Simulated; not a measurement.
Reactions of `NC[SiH2][SiH2]Cl`.

Program: an electronic-structure code. Geometries: PBE0-D4/def2-TZVP. ΔE: electronic, gas phase. CCSD(T)/CBS adds triple-zeta CCSD(T) − MP2 to the extrapolated MP2 energy (def2 sets, frozen cores). This one scheme is used for every species. Functionals use def2-TZVPP. For Se outer-core shells are correlated without core-valence functions, which leaves a few kJ/mol of doubt a bond. Scalar relativity is left out up to krypton. Each species was taken in one conformer, which may not be the lowest.

| reaction | CCSD/CBS(def2) (kcal/mol) | PBE-D4 (kcal/mol) |
| --- | --- | --- |
| `NC[SiH2][SiH2]Cl` + `O[SiH](O)F` → `O[SiH](F)O[SiH2]Cl` + `NC[SiH3]` | -29.9 | -23.1 |
| `NC[SiH2][SiH2]Cl` + `CBS` → `CBSCN` + `[SiH3][SiH2]Cl` | 4.5 | 2.4 |
| `NC[SiH2][SiH2]Cl` + `[CH3][ZnH]` → `[CH3][Zn][SiH2]Cl` + `NC[SiH3]` | -5.9 | -4.0 |
| `NC[SiH2][SiH2]Cl` + `C[Se][SiH2]O` → `O[SiH2][SiH2][SiH2]Cl` + `C[Se]CN` | 19.7 | 14.9 |
| `NC[SiH2][SiH2]Cl` + NH₃ → `NCN` + `[SiH3][SiH2]Cl` | 10.1 | 10.0 |
| `NC[SiH2][SiH2]Cl` + `CO[SiH2][AlH2]` → `CO[SiH2][SiH2]Cl` + `NC[SiH2][AlH2]` | 0.0 | 0.3 |
| `NC[SiH2][SiH2]Cl` + `[NH2][AlH2]` → `NC[SiH2][NH][AlH2]` + `[SiH3]Cl` | -14.0 | -8.3 |
| `NC[SiH2][SiH2]Cl` + `BN=C=C` → `C=C=N[SiH2]Cl` + `B[SiH2]CN` | 17.6 | 24.7 |
| `NC[SiH2][SiH2]Cl` + `CCS` → `CCS[SiH2]Cl` + `NC[SiH3]` | -15.2 | -13.3 |
| `NC[SiH2][SiH2]Cl` + CH₃OH → `CO[SiH2]CN` + `[SiH3]Cl` | -23.3 | -17.1 |

Q: Give the CCSD(T)/CBS values in the same order. (Estimate.)

A: Computed: -29.2, 4.0, -5.5, 19.0, 10.6, 0.1, -13.5, 18.5, -15.5, -22.6 kcal/mol.

Largest T1 diagnostic: 0.017, for `BN=C=C`.

Wall-clock times of runs on species here (4 to 14 atoms): PBE-D4/def2-TZVPP single point (27 runs), 0.9 to 4 s each; PBE0-D4/def2-TZVP vibrational analysis (18 runs), 7.5 s to 3.7 min each. They ran on 2 to 4 threads of various AMD EPYC, Arm Neoverse and Intel Xeon processors (where recorded). Some hosts were shared with other jobs. The program was a development build.
